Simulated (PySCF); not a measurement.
PySCF input for B(Cl)(OH)(SH) (BClH₂OS), SMILES OB(S)Cl, r2SCAN/def2-TZVPD. Geometry optimised at B3LYP-D3(BJ)/def2-SVP. Other conformers were not sampled.

```python
import numpy as np
from pyscf import gto, scf, dft, lo
from pyscf.data import radii
from pyscf.prop.polarizability import rks as pol

mol = gto.M(
    atom='''
    B     0.37188776    0.00878745    0.00000000
    Cl   -0.55870059    1.53022356    0.00000000
    O     1.72118320    0.02075905    0.00000000
    H     2.09920716    0.91057532    0.00000000
    S    -0.54886712   -1.54978251    0.00000000
    H     0.55167244   -2.33786536    0.00000000
    ''',
    basis='def2-TZVPD',
    charge=0,
    spin=0,
    symmetry=True,
    max_memory=1600,
    verbose=4,
)
mf = dft.RKS(mol, xc='r2scan').density_fit(auxbasis='def2-universal-jkfit')
mf.grids.level = 4
mf.conv_tol = 1e-10
mf.max_cycle = 100
mf.kernel()
mf.analyze()

# [left out here: the lines that compute and print the populations, bond orders and multipoles]
```

Log of the run:

```
PySCF version 2.14.0

[INPUT] verbose = 4
[INPUT] num. atoms = 6
[INPUT] num. electrons = 48
[INPUT] charge = 0
[INPUT] spin (= nelec alpha-beta = 2S) = 0
[INPUT] symmetry True subgroup None
[INPUT] Mole.unit = angstrom
[INPUT] Symbol           X                Y                Z      unit          X                Y                Z       unit  Magmom
[INPUT]  1 B      0.371887760000   0.008787450000   0.000000000000 AA    0.702766015478   0.016605873833   0.000000000000 Bohr   0.0
[INPUT]  2 Cl    -0.558700590000   1.530223560000   0.000000000000 AA   -1.055791100733   2.891703437757   0.000000000000 Bohr   0.0
[INPUT]  3 O      1.721183200000   0.020759050000   0.000000000000 AA    3.252564858202   0.039228919106   0.000000000000 Bohr   0.0
[INPUT]  4 H      2.099207160000   0.910575320000   0.000000000000 AA    3.966926611126   1.720737970588   0.000000000000 Bohr   0.0
[INPUT]  5 S     -0.548867120000  -1.549782510000   0.000000000000 AA   -1.037208535579  -2.928664496541   0.000000000000 Bohr   0.0
[INPUT]  6 H      0.551672440000  -2.337865360000   0.000000000000 AA    1.042509822071  -4.417925246508   0.000000000000 Bohr   0.0

nuclear repulsion = 184.629488389286
point group symmetry = Cs
symmetry origin: [ 1.96846465e-09 -1.18107864e-09  0.00000000e+00]
symmetry axis x: [ 1.00000000e+00 -4.06608615e-11  0.00000000e+00]
symmetry axis y: [4.06608615e-11 1.00000000e+00 0.00000000e+00]
symmetry axis z: [0. 0. 1.]
num. orbitals of irrep A' = 128
num. orbitals of irrep A" = 59
number of shells = 69
number of NR pGTOs = 273
number of NR cGTOs = 187
basis = def2-TZVPD
ecp = {}


[settings echo left out]
init E= -960.08998535275
HOMO (A") = -0.304594806540019  LUMO (A") = -0.0770568743495108  gap/eV = 6.19162
cycle= 1 E= -959.673643931184  delta_E= 0.416  |g|= 0.693  |ddm|=    2
HOMO (A") = -0.190565785565401  LUMO (A') = 0.000899125728667919  gap/eV = 5.21003
cycle= 2 E= -959.424833759607  delta_E= 0.249  |g|= 1.32  |ddm|= 1.29
[...]
MO #128 (A' #88), energy= 2.01483466963332 occ= 0
MO #129 (A" #41), energy= 2.02070748857243 occ= 0
MO #130 (A" #42), energy= 2.03701496692419 occ= 0
MO #131 (A" #43), energy= 2.06537652012034 occ= 0
MO #132 (A' #89), energy= 2.07354837569192 occ= 0
MO #133 (A' #90), energy= 2.08823501710175 occ= 0
MO #134 (A" #44), energy= 2.09755976432295 occ= 0
MO #135 (A' #91), energy= 2.12426028059649 occ= 0
MO #136 (A' #92), energy= 2.14118774351711 occ= 0
MO #137 (A' #93), energy= 2.17361499423582 occ= 0
MO #138 (A" #45), energy= 2.23825141080776 occ= 0
MO #139 (A' #94), energy= 2.24611372131136 occ= 0
MO #140 (A' #95), energy= 2.29294540363005 occ= 0
MO #141 (A" #46), energy= 2.32354419997346 occ= 0
MO #142 (A" #47), energy= 2.3704244457266 occ= 0
MO #143 (A' #96), energy= 2.40450670114348 occ= 0
MO #144 (A" #48), energy= 2.44707591901155 occ= 0
MO #145 (A' #97), energy= 2.45455398083107 occ= 0
MO #146 (A' #98), energy= 2.5070219854523 occ= 0
MO #147 (A" #49), energy= 2.55634413246566 occ= 0
MO #148 (A' #99), energy= 2.56369068144159 occ= 0
MO #149 (A' #100), energy= 2.62469424802695 occ= 0
MO #150 (A' #101), energy= 2.68068304689469 occ= 0
MO #151 (A" #50), energy= 2.71225808943056 occ= 0
MO #152 (A' #102), energy= 2.80507752808525 occ= 0
MO #153 (A' #103), energy= 2.85342114333412 occ= 0
MO #154 (A' #104), energy= 2.91985257722869 occ= 0
MO #155 (A" #51), energy= 2.96537378506328 occ= 0
MO #156 (A' #105), energy= 3.01536413278348 occ= 0
MO #157 (A' #106), energy= 3.04181085963751 occ= 0
MO #158 (A" #52), energy= 3.09028458527535 occ= 0
MO #159 (A' #107), energy= 3.13922276819365 occ= 0
MO #160 (A' #108), energy= 3.20774333758195 occ= 0
MO #161 (A' #109), energy= 3.34457687305882 occ= 0
MO #162 (A' #110), energy= 3.52569488558188 occ= 0
MO #163 (A' #111), energy= 3.65777856896041 occ= 0
MO #164 (A' #112), energy= 3.8094875638872 occ= 0
MO #165 (A' #113), energy= 4.12947261061449 occ= 0
MO #166 (A" #53), energy= 5.31475509150346 occ= 0
MO #167 (A' #114), energy= 5.42514358377114 occ= 0
MO #168 (A" #54), energy= 5.55833066041514 occ= 0
MO #169 (A" #55), energy= 5.66072818365327 occ= 0
MO #170 (A' #115), energy= 5.70243227082416 occ= 0
MO #171 (A' #116), energy= 5.97292219503215 occ= 0
MO #172 (A' #117), energy= 6.38314062904354 occ= 0
MO #173 (A" #56), energy= 6.5514516382912 occ= 0
MO #174 (A' #118), energy= 6.78166867433497 occ= 0
MO #175 (A" #57), energy= 6.78176721528528 occ= 0
MO #176 (A' #119), energy= 7.08210394605227 occ= 0
MO #177 (A' #120), energy= 7.30967614375386 occ= 0
MO #178 (A" #58), energy= 9.04971175724647 occ= 0
MO #179 (A' #121), energy= 9.18731128164036 occ= 0
MO #180 (A' #122), energy= 9.54320531458924 occ= 0
MO #181 (A" #59), energy= 10.9022169012431 occ= 0
MO #182 (A' #123), energy= 10.9893214388336 occ= 0
MO #183 (A' #124), energy= 11.4114307639033 occ= 0
MO #184 (A' #125), energy= 14.8169492480308 occ= 0
MO #185 (A' #126), energy= 19.6592029437887 occ= 0
MO #186 (A' #127), energy= 25.7047598215343 occ= 0
MO #187 (A' #128), energy= 43.9711263154853 occ= 0
 ** Mulliken pop on meta-lowdin orthogonal AOs  **
 ** Mulliken pop  **
pop of  0 B 1s            1.99970
pop of  0 B 2s            0.74153
pop of  0 B 3s            0.00713
pop of  0 B 4s            0.00035
pop of  0 B 5s            0.00082
pop of  0 B 6s            0.00031
pop of  0 B 2px           0.68655
pop of  0 B 2py           0.75361
pop of  0 B 2pz           0.55557
pop of  0 B 3px           0.00947
pop of  0 B 3py           0.00856
pop of  0 B 3pz           0.00262
pop of  0 B 4px           0.00305
pop of  0 B 4py           0.00043
pop of  0 B 4pz           0.00042
pop of  0 B 3dxy          0.00371
pop of  0 B 3dyz          0.00366
pop of  0 B 3dz^2         0.00255
pop of  0 B 3dxz          0.00506
pop of  0 B 3dx2-y2       0.00301
pop of  0 B 4dxy          0.00117
pop of  0 B 4dyz          0.00003
pop of  0 B 4dz^2         0.00010
pop of  0 B 4dxz          0.00013
pop of  0 B 4dx2-y2       0.00067
pop of  0 B 5dxy          0.00063
pop of  0 B 5dyz          0.00007
pop of  0 B 5dz^2         0.00042
pop of  0 B 5dxz          0.00007
pop of  0 B 5dx2-y2       0.00245
pop of  0 B 4f-3          0.00024
pop of  0 B 4f-2          0.00009
pop of  0 B 4f-1          0.00116
pop of  0 B 4f+0          0.00116
pop of  0 B 4f+1          0.00095
pop of  0 B 4f+2          0.00003
pop of  0 B 4f+3          0.00169
pop of  1 Cl 1s           1.99999
pop of  1 Cl 2s           1.99978
pop of  1 Cl 3s           1.82095
pop of  1 Cl 4s           0.00319
pop of  1 Cl 5s           0.00044
pop of  1 Cl 6s           0.00021
pop of  1 Cl 2px          1.99994
pop of  1 Cl 2py          1.99993
pop of  1 Cl 2pz          1.99994
pop of  1 Cl 3px          1.81869
pop of  1 Cl 3py          1.58484
pop of  1 Cl 3pz          1.86714
pop of  1 Cl 4px          0.00293
pop of  1 Cl 4py          0.00374
pop of  1 Cl 4pz          0.00149
pop of  1 Cl 5px          0.00035
pop of  1 Cl 5py          0.00029
pop of  1 Cl 5pz          0.00024
pop of  1 Cl 6px          0.00027
pop of  1 Cl 6py          0.00023
pop of  1 Cl 6pz          0.00009
pop of  1 Cl 7px          0.00014
pop of  1 Cl 7py          0.00013
pop of  1 Cl 7pz          0.00002
pop of  1 Cl 3dxy         0.00655
pop of  1 Cl 3dyz         0.00218
pop of  1 Cl 3dz^2        0.00265
pop of  1 Cl 3dxz         0.00105
pop of  1 Cl 3dx2-y2      0.00332
pop of  1 Cl 4dxy         0.00046
pop of  1 Cl 4dyz         0.00021
pop of  1 Cl 4dz^2        0.00017
pop of  1 Cl 4dxz         0.00014
pop of  1 Cl 4dx2-y2      0.00067
pop of  1 Cl 5dxy         0.00026
pop of  1 Cl 5dyz         0.00011
pop of  1 Cl 5dz^2        0.00017
pop of  1 Cl 5dxz         0.00007
pop of  1 Cl 5dx2-y2      0.00024
pop of  1 Cl 4f-3         0.00015
pop of  1 Cl 4f-2         0.00011
pop of  1 Cl 4f-1         0.00017
pop of  1 Cl 4f+0         0.00008
pop of  1 Cl 4f+1         0.00007
pop of  1 Cl 4f+2         0.00005
pop of  1 Cl 4f+3         0.00042
pop of  2 O 1s            1.99995
pop of  2 O 2s            1.57346
pop of  2 O 3s            0.00288
pop of  2 O 4s            0.00102
pop of  2 O 5s            0.00070
pop of  2 O 6s            0.00046
pop of  2 O 2px           1.56335
pop of  2 O 2py           1.56812
pop of  2 O 2pz           1.75207
pop of  2 O 3px           0.00275
pop of  2 O 3py           0.00471
pop of  2 O 3pz           0.00186
pop of  2 O 4px           0.00059
pop of  2 O 4py           0.00113
pop of  2 O 4pz           0.00086
pop of  2 O 5px           0.00094
pop of  2 O 5py           0.00036
pop of  2 O 5pz           0.00030
pop of  2 O 3dxy          0.00143
pop of  2 O 3dyz          0.00168
pop of  2 O 3dz^2         0.00322
pop of  2 O 3dxz          0.00085
pop of  2 O 3dx2-y2       0.00438
pop of  2 O 4dxy          0.00041
pop of  2 O 4dyz          0.00053
pop of  2 O 4dz^2         0.00078
pop of  2 O 4dxz          0.00001
pop of  2 O 4dx2-y2       0.00043
pop of  2 O 5dxy          0.00049
pop of  2 O 5dyz          0.00024
pop of  2 O 5dz^2         0.00037
pop of  2 O 5dxz          0.00034
pop of  2 O 5dx2-y2       0.00013
pop of  2 O 4f-3          0.00006
pop of  2 O 4f-2          0.00003
pop of  2 O 4f-1          0.00024
pop of  2 O 4f+0          0.00015
pop of  2 O 4f+1          0.00021
pop of  2 O 4f+2          0.00002
pop of  2 O 4f+3          0.00059
pop of  3 H 1s            0.61327
pop of  3 H 2s            0.00683
pop of  3 H 3s            0.00568
pop of  3 H 2px           0.00156
pop of  3 H 2py           0.00143
pop of  3 H 2pz           0.00182
pop of  3 H 3px           0.00112
pop of  3 H 3py           0.00072
pop of  3 H 3pz           0.00057
pop of  4 S 1s            1.99999
pop of  4 S 2s            1.99976
pop of  4 S 3s            1.66345
pop of  4 S 4s            0.00378
pop of  4 S 5s            0.00067
pop of  4 S 6s            0.00027
pop of  4 S 2px           1.99990
pop of  4 S 2py           1.99988
pop of  4 S 2pz           1.99992
pop of  4 S 3px           1.42895
pop of  4 S 3py           1.13835
pop of  4 S 3pz           1.78766
pop of  4 S 4px           0.00425
pop of  4 S 4py           0.00877
pop of  4 S 4pz           0.00138
pop of  4 S 5px           0.00021
pop of  4 S 5py           0.00101
pop of  4 S 5pz           0.00027
pop of  4 S 6px           0.00021
pop of  4 S 6py           0.00013
pop of  4 S 6pz           0.00012
pop of  4 S 7px           0.00009
pop of  4 S 7py           0.00007
pop of  4 S 7pz           0.00001
pop of  4 S 3dxy          0.01093
pop of  4 S 3dyz          0.00081
pop of  4 S 3dz^2         0.00682
pop of  4 S 3dxz          0.00378
pop of  4 S 3dx2-y2       0.00352
pop of  4 S 4dxy          0.00133
pop of  4 S 4dyz          0.00029
pop of  4 S 4dz^2         0.00026
pop of  4 S 4dxz          0.00018
pop of  4 S 4dx2-y2       0.00093
pop of  4 S 5dxy          0.00033
pop of  4 S 5dyz          0.00016
pop of  4 S 5dz^2         0.00018
pop of  4 S 5dxz          0.00007
pop of  4 S 5dx2-y2       0.00038
pop of  4 S 4f-3          0.00019
pop of  4 S 4f-2          0.00001
pop of  4 S 4f-1          0.00019
pop of  4 S 4f+0          0.00039
pop of  4 S 4f+1          0.00050
pop of  4 S 4f+2          0.00005
pop of  4 S 4f+3          0.00039
pop of  5 H 1s            0.86358
pop of  5 H 2s            0.00793
pop of  5 H 3s            0.00133
pop of  5 H 2px           0.00212
pop of  5 H 2py           0.00200
pop of  5 H 2pz           0.00157
pop of  5 H 3px           0.00125
pop of  5 H 3py           0.00073
pop of  5 H 3pz           0.00017
 [note: PySCF takes these on meta-Lowdin orbitals]
 ** Mulliken atomic charges  **
charge of    0B =      0.20082
charge of    1Cl =     -0.12425
charge of    2O =     -0.49209
charge of    3H =      0.36701
charge of    4S =     -0.07081
charge of    5H =      0.11932
Dipole moment(X, Y, Z, Debye):  1.64068,  0.22712,  0.00000
Mulliken charges [ 0.7367 -0.3481 -0.4444  0.2955 -0.4385  0.1987] spin [0. 0. 0. 0. 0. 0.]
lowdin charges [-1.3869  0.6159  0.0277  0.1015  0.7612 -0.1193] spin [0. 0. 0. 0. 0. 0.]
meta_lowdin charges [ 0.2008 -0.1243 -0.4921  0.367  -0.0708  0.1193] spin [0. 0. 0. 0. 0. 0.]
IAO charges [ 0.2181 -0.1205 -0.5349  0.3875 -0.0678  0.1175] spin [0. 0. 0. 0. 0. 0.]
bond order B1-Cl2: Mayer 0.827, Wiberg (Lowdin) 2.155
bond order B1-O3: Mayer 1.332, Wiberg (Lowdin) 2.104
bond order Cl2-O3: Mayer 0.086, Wiberg (Lowdin) 0.361
bond order B1-H4: Mayer 0.025, Wiberg (Lowdin) 0.222
bond order O3-H4: Mayer 0.889, Wiberg (Lowdin) 1.075
bond order B1-S5: Mayer 1.017, Wiberg (Lowdin) 1.876
bond order Cl2-S5: Mayer 0.031, Wiberg (Lowdin) 0.351
bond order O3-S5: Mayer 0.013, Wiberg (Lowdin) 0.356
bond order B1-H6: Mayer 0.014, Wiberg (Lowdin) 0.260
bond order S5-H6: Mayer 0.916, Wiberg (Lowdin) 1.233
dipole / D [1.6407 0.2271 0.    ] traceless quadrupole (Buckingham) / D A [[ 0.6573  2.4945  0.    ]
 [ 2.4945  2.4905  0.    ]
 [ 0.      0.     -3.1478]]
ESP charges [ 0.2059 -0.1076 -0.4976  0.406  -0.2159  0.2093]
Isotropic polarizability 54.8538957452
Polarizability anisotropy 22.4119479503
```

Self-consistency was reached.
